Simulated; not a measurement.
## cubic cages (RSiO1.5)8: computed trends

10 gas-phase species were relaxed and their properties computed with PBE0-D3(BJ)/def2-SVP // PBE-D3(BJ)/def2-SVP. The level after // gave the geometry.

Orbital energies are measured against the vacuum level. The ionisation energy is E(N − 1) − E(N) at the parent's geometry.

A: (HSiO1.5)8 cube (28 atoms, charge 0, multiplicity 1)
B: (ClSiO1.5)8 cube (28 atoms, charge 0, multiplicity 1)
C: (OHSiO1.5)8 cube (36 atoms, charge 0, multiplicity 1)
D: (CH3SiO1.5)8 cube (52 atoms, charge 0, multiplicity 1)
E: (C2H5SiO1.5)8 cube (76 atoms, charge 0, multiplicity 1)
F: (CH2=CHSiO1.5)8 cube (60 atoms, charge 0, multiplicity 1)
G: (CF3SiO1.5)8 cube (52 atoms, charge 0, multiplicity 1)
H: (OCH3SiO1.5)8 cube (60 atoms, charge 0, multiplicity 1)
I: (SiH3SiO1.5)8 cube (52 atoms, charge 0, multiplicity 1)
J: (NH2SiO1.5)8 cube (44 atoms, charge 0, multiplicity 1)

| species | HOMO (eV) | LUMO (eV) | HOMO–LUMO gap (eV) | vertical ionisation energy (Delta-SCF) (eV) | dipole moment (D) |
|---|---|---|---|---|---|
| A | -8.94 | 0.45 | 9.39 | 10.36 | 0.00 |
| B | -9.64 | -0.88 | 8.76 | 10.79 | 0.00 |
| C | -9.05 | -0.07 | 8.98 | 10.34 | – |
| D | -8.22 | 0.82 | 9.04 | 9.52 | 0.00 |
| E | -8.27 | 0.68 | 8.95 | 9.32 | – |
| F | -7.81 | -0.52 | 7.29 | 8.84 | 0.83 |
| G | -10.46 | -1.31 | 9.15 | 11.56 | 0.00 |
| H | -8.34 | 0.08 | 8.42 | 9.46 | – |
| I | -8.37 | -0.08 | 8.30 | 9.37 | 0.00 |
| J | -7.17 | 0.78 | 7.95 | 8.34 | – |

The HOMO runs from -10.46 eV (G) to -7.17 eV (J), a spread of 3.29 eV. The LUMO runs from -1.31 eV (G) to 0.82 eV (D), a spread of 2.13 eV. The HOMO–LUMO gap runs from 7.29 eV (F) to 9.39 eV (A), a spread of 2.10 eV. The vertical ionisation energy (Delta-SCF) runs from 8.34 eV (J) to 11.56 eV (G), a spread of 3.22 eV. Where the substituents can turn to different orientations, the dipole moment depends on the conformer: none is listed (–) for C, E, H and J, and the 0.83 D of F belongs to the one conformer that was relaxed. The vertical ionisation energy (Delta-SCF) plus ε(HOMO) averages 1.16 eV, a measure of how far orbital energies of this functional are from removal energies.

PBE-D3(BJ)/def2-SVP minus the first level at the same geometries, species by species (eV):

| species | HOMO–LUMO gap | vertical ionisation energy (Delta-SCF) |
|---|---|---|
| A | -2.56 | -1.11 |
| B | -2.50 | -1.19 |
| C | -2.71 | -1.38 |
| D | -2.57 | -1.14 |
| E | -2.56 | -1.06 |
| F | -2.24 | -0.84 |
| G | -2.48 | -1.52 |
| H | -2.55 | -1.26 |
| I | -2.14 | -0.85 |
| J | -2.48 | -1.17 |

The mean shift of the HOMO–LUMO gap is -2.48 eV. The mean shift of the vertical ionisation energy (Delta-SCF) is -1.15 eV. Orbital gaps move far more with the share of exact exchange than differences of total energies do.

Limits: lone species in the gas phase, one start for each with no search for lower structures at the DFT level, an assumed multiplicity for some, no frequency check at the DFT level, no zero-point, thermal or spin–orbit terms unless named.

Codes: unnamed code.
